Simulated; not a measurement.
All-electron atom: Ba4+ in [Kr] 4d10 5s1 5p4 6s1 (not the ground configuration).

Calculated with a radial shooting solver on a logarithmic mesh with Libxc functionals: scalar-relativistic Kohn-Sham, B86b exchange with PBE correlation, spin-polarised, spherical densities, point nucleus; open shells are filled with parallel spins first (spin-orbit coupling, left out, can overturn this in heavy ions).

Energy parts (hartree):
| part | energy |
|---|---|
| total | -8131.2189 |
| kinetic | 8584.5228 |
| electron-nucleus | -19587.3102 |
| Hartree | 3068.4200 |
| exchange-correlation | -196.8514 |

Orbitals (lengths in bohr, moments of r in powers of bohr):
| orbital | occ. | eigenvalue (hartree) | <r^2> |
|---|---|---|---|
| 1s up | 1 | -1371.209 | 0.0008882 |
| 1s down | 1 | -1371.200 | 0.0008882 |
| 2s up | 1 | -218.1993 | 0.01421 |
| 2s down | 1 | -218.1944 | 0.01421 |
| 2p up | 3 | -195.8354 | 0.01129 |
| 2p down | 3 | -195.8286 | 0.01129 |
| 3s up | 1 | -47.42949 | 0.09735 |
| 3s down | 1 | -47.42157 | 0.09734 |
| 3p up | 3 | -40.26038 | 0.09742 |
| 3p down | 3 | -40.25174 | 0.09740 |
| 3d up | 5 | -29.85157 | 0.08385 |
| 3d down | 5 | -29.84337 | 0.08383 |
| 4s up | 1 | -10.68112 | 0.5112 |
| 4s down | 1 | -10.66292 | 0.5104 |
| 4p up | 3 | -8.36590 | 0.5802 |
| 4p down | 3 | -8.34624 | 0.5781 |
| 4d up | 5 | -5.00261 | 0.7358 |
| 4d down | 5 | -4.97517 | 0.7270 |
| 5s up | 1 | -2.81014 | 2.681 |
| 5s down | 0 | -2.68762 | 2.677 |
| 5p up | 3 | -2.19217 | 3.371 |
| 5p down | 1 | -2.06790 | 3.409 |
| 6s up | 1 | -1.12365 | 11.09 |
| 6s down | 0 | -1.04945 | 11.25 |

The highest occupied level is 6s up at -30.576 eV. The configuration is held as typed, so some empty levels lie below it. The density falls to 0.001 e/bohr^3 at r = 4.19 bohr. Spin moment in Bohr magnetons: 4. Summed over all electrons, <r^2> = 40.82 bohr^2, which gives a Langevin (diamagnetic) susceptibility term of -32.3 x 10^-6 cm^3/mol.

Cost: the run behind this took 0.25 s on one thread (processor not recorded).
